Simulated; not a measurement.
A set of 12 reactions (redistribution), with CCSD(T)/CBS values in kJ/mol:

```tsv
reaction	ΔE
`CO[Si](O)([SiH3])Br` + `CC1(Cl)C[SiH2]1` → `[SiH3]C1(Cl)C[SiH2]1` + `CO[Si](C)(O)Br`	-56.5
`[NH2][Al]([NH2])[Br]` + `[CH3][Na]` → `[CH3][Al]([NH2])[NH2]` + `[Na][Br]`	-132.0
`CS[SiH](N)O` + `[CH3][GeH2][CH2]N` → `NC[SiH](N)O` + `C[S][GeH2][CH3]`	-1.7
`CN([SiH2]O)[SiH2]Cl` + `F[SiH](F)[Si](F)(F)F` → `F[Si](F)(F)[SiH2]Cl` + `CN([SiH2]O)[SiH](F)F`	-35.1
`C[O][In]([SH])[SH]` + `[NH2][Ga]([NH2])[Cl]` → `[SH][In]([SH])[Cl]` + `C[O][Ga]([NH2])[NH2]`	-18.1
`[F][Hf]([F])([SH])[Cl]` + `C=C(S)[SiH2][SiH3]` → `[F][Hf]([F])([SH])[SH]` + `C=C(Cl)[SiH2][SiH3]`	82.6
`O[SiH2]N[SiH2][SiH3]` + `C=C[SiH2]I` → `[SiH3][SiH2]I` + `C=C[SiH2]N[SiH2]O`	-5.6
`C[SiH]([SiH3])[SeH]` + `C[O][Al]([OH])[F]` → `[OH][Al]([F])[SeH]` + `CO[SiH](C)[SiH3]`	-7.9
`O[SiH2][SnH2][SiH3]` + `CBO` → `O[SiH2][SnH2][OH]` + `CB[SiH3]`	186.9
`O[SiH]([SiH3])[SeH]` + `F[SiH](F)[GeH3]` → `O[SiH]([SiH3])[GeH3]` + `F[SiH](F)[SeH]`	0.8
`[F][GeH]` + `N[SiH2]C(F)[TeH]` → `[NH2][Ge][F]` + `FC([SiH3])[TeH]`	-45.7
`O[SiH2][SnH2][SiH3]` + `[CH3][Ge]([F])([F])[F]` → `[F][Ge]([F])([F])[SiH3]` + `[CH3][SnH2][SiH2]O`	39.5
```

Isolated molecules relaxed with PBE0-D4/def2-TZVP; ΔE leaves out vibrations. CBS: MP2 limit from def2 TZ/QZ plus the TZ coupled-cluster correction, frozen cores. This one scheme is used for every species. DFT in def2-TZVPP. B3LYP here is the variant with VWN-RPA as its local correlation; programs differ in this. Elements past krypton have def2 core potentials. For Br, Ga, Ge, Hf, I, In, Na, Se, Sn, Te outer-core shells are correlated without core-valence functions, which leaves a few kJ/mol of doubt a bond. Scalar relativity is left out up to krypton. Each species was taken in one conformer, which may not be the lowest.

(1) Give the mean, mean absolute and largest difference (level minus CCSD(T)/CBS, kJ/mol) for: r2SCAN-D4, PBE0-D4, B3LYP-D4, ωB97X-V, ωB97M-V, B3LYP, HF/def2-TZVPP, MP2/def2-TZVPP, SCS-MP2/def2-TZVPP, CCSD/def2-TZVPP, HF/def2-QZVPP, MP2/def2-QZVPP, HF/CBS(def2), MP2/CBS(def2). (An estimate is asked.)

The largest T1 diagnostic in the set is 0.016, for `[F][Hf]([F])([SH])[SH]` (customary mark 0.02).

CCSD(T)/CBS is a level of theory with its own doubt, and the functionals carry their triple-zeta basis error, so these figures describe this set and don't rank the functionals.

## Answers

(1) Computed: 
| level | mean | mean absolute | largest |
| --- | --- | --- | --- |
| r2SCAN-D4 | -0.4 | 1.6 | -5.2 |
| PBE0-D4 | 1.4 | 2.3 | 9.3 |
| B3LYP-D4 | 0.7 | 2.8 | 5.4 |
| ωB97X-V | -1.0 | 2.4 | -8.3 |
| ωB97M-V | -0.4 | 2.1 | 5.2 |
| B3LYP | -0.4 | 2.4 | 6.6 |
| HF/def2-TZVPP | -3.3 | 6.2 | -27.9 |
| MP2/def2-TZVPP | 0.8 | 3.0 | 8.8 |
| SCS-MP2/def2-TZVPP | -0.3 | 1.5 | -3.6 |
| CCSD/def2-TZVPP | -0.3 | 1.7 | -4.5 |
| HF/def2-QZVPP | -3.5 | 6.5 | -28.4 |
| MP2/def2-QZVPP | 0.7 | 2.5 | -7.0 |
| HF/CBS(def2) | -3.5 | 6.5 | -28.5 |
| MP2/CBS(def2) | 0.7 | 2.5 | -7.3 |

Wall times of runs on species here (2 to 15 atoms): PBE0-D4/def2-TZVPP single point (47 runs), 0.65 to 12 s each on 2 to 4 threads, plus one NVIDIA H100 GPU for 7 of the runs; B3LYP-D4/def2-TZVPP single point (47 runs), 0.85 to 18 s each on 2 to 4 threads, plus one NVIDIA H100 GPU for 7 of the runs; wB97X-V/def2-TZVPP single point (47 runs), 1.9 to 27 s each on 2 to 4 threads, plus one NVIDIA H100 GPU for 7 of the runs; wB97M-V/def2-TZVPP single point (47 runs), 2.5 to 31 s each on 2 to 4 threads, plus one NVIDIA H100 GPU for 7 of the runs; PBE0-D4/def2-TZVP relaxation (47 runs), 2.9 s to 9 min each on 2 to 4 threads, plus one NVIDIA H100 GPU for 9 of the runs; PBE0-D4/def2-TZVP vibrational analysis (27 runs), 9 s to 8.5 min each on 2 to 4 threads, plus one NVIDIA H100 GPU for one of the runs. They ran on various AMD EPYC, Arm Neoverse and Intel Xeon processors (where recorded). Some hosts and some GPUs were shared with other jobs. The program was a development build.
